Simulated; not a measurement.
All-electron atom: neutral seaborgium in [Rn] 5f14 6d(up 2.5, down 1.5) 7s2 (fractional occupations, a model configuration).

Method: scalar-relativistic Kohn-Sham, LDA (Slater exchange, Perdew-Wang correlation), spin-polarised, spherical densities, point nucleus; computed with a radial shooting solver on a logarithmic mesh with Libxc functionals.

Energy parts (eV):
part                       energy
total                 -1102462.83
kinetic                1411171.79
electron-nucleus      -2896830.45
Hartree                 399417.37
exchange-correlation    -16221.54

Orbitals (lengths in bohr, moments of r in powers of bohr; <r^-3> diverges for s and p1/2):
| orbital | occ. | eigenvalue (eV) | <r^-3> | <r^4> | <1/r> |
|---|---|---|---|---|---|
| 1s up | 1 | -166412.7 | - | 8.676e-08 | 165.6 |
| 1s down | 1 | -166412.7 | - | 8.676e-08 | 165.6 |
| 2s up | 1 | -32988.08 | - | 0.00001098 | 39.00 |
| 2s down | 1 | -32988.06 | - | 0.00001098 | 39.00 |
| 2p up | 3 | -25592.87 | 89350 | 0.00001217 | 29.08 |
| 2p down | 3 | -25592.85 | 89350 | 0.00001217 | 29.08 |
| 3s up | 1 | -8692.392 | - | 0.0003890 | 14.04 |
| 3s down | 1 | -8692.385 | - | 0.0003890 | 14.04 |
| 3p up | 3 | -6705.224 | 22960 | 0.0005387 | 11.34 |
| 3p down | 3 | -6705.216 | 22960 | 0.0005387 | 11.34 |
| 3d up | 5 | -5378.774 | 2178 | 0.0004274 | 10.31 |
| 3d down | 5 | -5378.761 | 2178 | 0.0004274 | 10.31 |
| 4s up | 1 | -2397.212 | - | 0.007385 | 6.145 |
| 4s down | 1 | -2397.197 | - | 0.007385 | 6.145 |
| 4p up | 3 | -1753.885 | 6494 | 0.01142 | 5.111 |
| 4p down | 3 | -1753.870 | 6493 | 0.01142 | 5.111 |
| 4d up | 5 | -1248.772 | 575.8 | 0.01391 | 4.594 |
| 4d down | 5 | -1248.755 | 575.8 | 0.01391 | 4.594 |
| 4f up | 7 | -757.9129 | 134.5 | 0.01325 | 4.249 |
| 4f down | 7 | -757.8972 | 134.5 | 0.01325 | 4.249 |
| 5s up | 1 | -582.2576 | - | 0.1125 | 2.884 |
| 5s down | 1 | -582.2248 | - | 0.1125 | 2.884 |
| 5p up | 3 | -371.6545 | 1776 | 0.2007 | 2.392 |
| 5p down | 3 | -371.6240 | 1776 | 0.2007 | 2.392 |
| 5d up | 5 | -193.0037 | 135.1 | 0.3667 | 2.024 |
| 5d down | 5 | -192.9686 | 135.1 | 0.3664 | 2.024 |
| 5f up | 7 | -29.7453 | 19.75 | 1.479 | 1.520 |
| 5f down | 7 | -29.6459 | 19.80 | 1.463 | 1.521 |
| 6s up | 1 | -91.6077 | - | 2.394 | 1.250 |
| 6s down | 1 | -91.4230 | - | 2.383 | 1.251 |
| 6p up | 3 | -40.6695 | 294.2 | 6.735 | 0.9485 |
| 6p down | 3 | -40.3257 | 295.9 | 6.689 | 0.9506 |
| 6d up | 2.5 | -4.0688 | 8.952 | 88.45 | 0.5568 |
| 6d down | 1.5 | -3.6309 | 8.849 | 97.18 | 0.5525 |
| 7s up | 1 | -7.2743 | - | 155.8 | 0.4257 |
| 7s down | 1 | -6.8996 | - | 164.9 | 0.4211 |

The highest occupied level is 6d down at -3.631 eV. Spin moment in Bohr magnetons: 1. The density falls to 0.001 e/bohr^3 at r = 4.80 bohr. Summed over all electrons, <r^2> = 85.53 bohr^2, which gives a Langevin (diamagnetic) susceptibility term of -67.7 x 10^-6 cm^3/mol.

Time and hardware: the calculation behind this took 0.65 s on one thread (processor not recorded).
